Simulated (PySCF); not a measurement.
H$_{2}$Ga, charge +1, singlet, at a GFN2-xTB geometry (such geometries of metal compounds can be far from the true shape). Base run: B3LYP/def2-TZVP in PySCF.

The PySCF input:
```python
from pyscf import gto, scf, dft

mol = gto.Mole()
mol.atom = '''
    Ga    0.000000    0.000000    0.000000
    H    -0.000000   -0.000000   -1.563554
    H     0.000000    0.000000    1.563554
'''
mol.basis = 'def2-tzvp'
mol.charge = 1
mol.spin = 0
mol.verbose = 4
mol.build()

mf = dft.RKS(mol)
mf.xc = 'b3lyp'
mf.kernel()
```

The base run was repeated with changes; each row names its change, and settings that it needs were set with it.

```json
[
 {"change": "base", "ΔE vs base (eV)": "0.00", "<S^2>": "0.000", "SCF cycles": "7"},
 {"change": "charge = 1; multiplicity = 5", "ΔE vs base (eV)": "14.06", "<S^2>": "6.002", "SCF cycles": "8"},
 {"change": "charge = 0; multiplicity = 2; reference = restricted open-shell", "ΔE vs base (eV)": "-6.23", "<S^2>": "0.750", "SCF cycles": "7"},
 {"change": "charge = 1; multiplicity = 3", "ΔE vs base (eV)": "6.09", "<S^2>": "2.013", "SCF cycles": "9"},
 {"change": "charge = 2; multiplicity = 4; reference = restricted open-shell", "ΔE vs base (eV)": "28.22", "<S^2>": "3.750", "SCF cycles": "8"},
 {"change": "charge = 2; multiplicity = 2", "ΔE vs base (eV)": "19.45", "<S^2>": "0.775", "SCF cycles": "8"},
 {"change": "charge = 2; multiplicity = 2; reference = restricted open-shell", "ΔE vs base (eV)": "19.57", "<S^2>": "0.750", "SCF cycles": "7"},
 {"change": "charge = 1; multiplicity = 5; reference = restricted open-shell", "ΔE vs base (eV)": "14.09", "<S^2>": "6.000", "SCF cycles": "8"},
 {"change": "charge = 1; multiplicity = 3; reference = restricted open-shell", "ΔE vs base (eV)": "6.17", "<S^2>": "2.000", "SCF cycles": "8"},
 {"change": "charge = 3; multiplicity = 1", "ΔE vs base (eV)": "49.81", "<S^2>": "0.000", "SCF cycles": "7"},
 {"change": "charge = 0; multiplicity = 2", "ΔE vs base (eV)": "-6.25", "<S^2>": "0.754", "SCF cycles": "8"},
 {"change": "reference = unrestricted", "ΔE vs base (eV)": "0.00", "<S^2>": "0.000", "SCF cycles": "8"},
 {"change": "charge = 2; multiplicity = 4", "ΔE vs base (eV)": "28.20", "<S^2>": "3.752", "SCF cycles": "8"}
]
```

Open shells are given as the SCF converged; they aren't shown to be the lowest states, and a large step between rows can be another state.

All states are at the same geometry, so the differences are vertical. Another spin state of an ion may lie lower. Anions depend strongly on diffuse functions, and one that lies above the neutral species isn't bound at this level. A row whose <S^2> is well above S(S+1) is a mixture of spin states.
